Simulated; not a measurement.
Computed with an electronic-structure code on PBE0-D4/def2-TZVP structures; ΔE is electronic, products minus reactants. CBS: MP2 limit from def2 TZ/QZ plus the TZ coupled-cluster correction, frozen cores. This one scheme is used for every species. For Se outer-core shells are correlated without core-valence functions, which leaves a few kJ/mol of doubt a bond. Scalar relativity is left out up to krypton. One conformer a species, not always the lowest.

Reaction (substitution at a C–B bond): `N=CBO` + H₂Se → `N=C[SeH]` + `BO`

`N=CBO`:

```xyz
8

N     0.231   -0.509    1.232
C    -0.401    0.337    0.523
B    -0.076    0.297   -1.035
O     0.822   -0.618   -1.422
H    -0.001   -0.457    2.224
H    -1.119    1.040    0.964
H    -0.574    1.016   -1.851
H     1.117   -1.107   -0.634
```

H₂Se:

```xyz
3

Se    0.481   -0.474    0.113
H    -0.716   -0.408   -0.732
H     0.235    0.881    0.619
```

`N=C[SeH]`:

Z-matrix (Å, degrees):
```
C
Se 1 1.903
N 1 1.257 2 119.6
H 1 1.094 2 114.0 3 180.0
H 2 1.468 1 94.0 3 -180.0
H 3 1.018 1 111.3 2 -180.0
```

`BO`:

Z-matrix (Å, degrees):
```
B
O 1 1.348
H 1 1.196 2 116.8
H 1 1.202 2 120.7 3 -180.0
H 2 0.961 1 113.5 3 180.0
```

```tsv
level	ΔE (eV)
HF/def2-TZVPP	0.49
HF/CBS(def2)	0.49
```

Task: What does CCSD(T)/CBS give? (Best estimate.)

Result: the program gave: +0.49 eV. The listed levels differ from it by 0.00, 0.00 eV.

Task: What do rigid-rotor, harmonic-oscillator terms from PBE0-D4/def2-TZVP frequencies (298.15 K, 1 bar) make of the CCSD(T)/CBS value? (An estimate is asked.)

Result: The calculation gave: ΔZPE = +0.02 eV, ΔH = +0.50 eV, ΔS = 11 J/(mol·K), ΔG = +0.47 eV.

Largest T1 diagnostic among the species: 0.014.

At CCSD(T), def2-SVP lies +0.16 eV from the extrapolated value and def2-TZVPP −0.01 eV. Leaving LDA and LC-ωPBE aside and taking each functional with its dispersion term where it has one, the values, not all of them listed here, spread over 0.14 eV, from BLYP-D4 to ωB97M-V. LDA lies +0.10 eV from PBE without D4.

CCSD(T)/CBS has its own doubt, a few kJ/mol and more with outer-core shells, so smaller differences from it don't rank the levels.

Wall times of runs on species here (3 to 8 atoms): BLYP-D4/def2-TZVPP single point (4 runs), 0.5 to 1.8 s each; CCSD(T)/def2-SVP single point (4 runs), 0.3 to 2.3 s each; LC-wPBE/def2-TZVPP single point (3 runs), 0.72 to 2.2 s each; wB97M-V/def2-TZVPP single point (4 runs), 1.8 to 8.5 s each; PBE0-D4/def2-TZVP relaxation (4 runs), 3.7 to 23 s each; PBE0-D4/def2-TZVP vibrational analysis (4 runs), 4.5 to 78 s each. They ran on 2 threads of various AMD EPYC and Arm Neoverse processors (where recorded). Some hosts were shared with other jobs. The program was a development build.
